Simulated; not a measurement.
## Sn2 substitution

Start structure (CH3Br2 (charge -1), singlet), relaxed at PBE0-D4/def2-TZVPD:

Br1  (-1.742, 1.202, 1.033)
C2  (-0.280, 0.193, 0.166)
Br3  (2.131, -1.470, -1.263)
H4  (0.656, 0.653, 0.458)
H5  (-0.428, 0.254, -0.905)
H6  (-0.337, -0.832, 0.511)
(Å)

The step: [CH₃Br ([CH3][Br]) + Br]⁻ → [CH₃Br ([CH3][Br]) + Br]⁻; bonds formed: C2–Br3; bonds broken: Br1–C2. Basis: def2-TZVPPD and def2-QZVPPD; cores frozen in the correlated methods. Filled d shells of the heavier atoms are correlated. The def2 sets are not built for correlating such inner shells, so the correlated values are less sure here. Extrapolation: Hartree–Fock as exp(−7.88 √X), correlation as X^−2.97. Energies below are by CCSD(T) at an estimated basis limit (MP2 extrapolated from triple and quadruple zeta, plus CCSD(T) − MP2 in triple zeta).

Question: What are the electronic barrier and the energy of the step, from the start structure to the end structure? (To be estimated.)

Answer: By the calculation: Barrier 44.8 kJ/mol; step energy 0.0 kJ/mol (both ends alike: a degenerate step); reverse barrier, their difference, 44.8 kJ/mol. Barrier and step energy count from the start structure, the reverse barrier from the end structure.

The saddle point: One imaginary mode of 354i cm⁻¹.
```
  pair  start (Å)  saddle (Å)  end (Å)
C2–Br3       3.26        2.46     1.98
Br1–C2       1.98        2.45     3.26
```

Zero-point energy (harmonic, PBE0-D4): ZPE is 98.0 kJ/mol at the start and 96.0 kJ/mol at the saddle, so the barrier goes from 44.8 to 42.8 kJ/mol.

The T1 diagnostic stays at or below 0.014.

Labels in which every atom is bracketed show which atoms are joined, not bond orders.

For scale, one of the runs: CCSD(T)/def2-TZVPPD, 202 basis functions, launched by `dft run in.yaml --threads 4 --pin off --events-out ev --progress --plain --max-ram 9574MiB`. Time: 110 s of wall clock on 4 CPU threads of an Arm Neoverse V1; the host was shared. Peak host memory: 2.6 GiB.
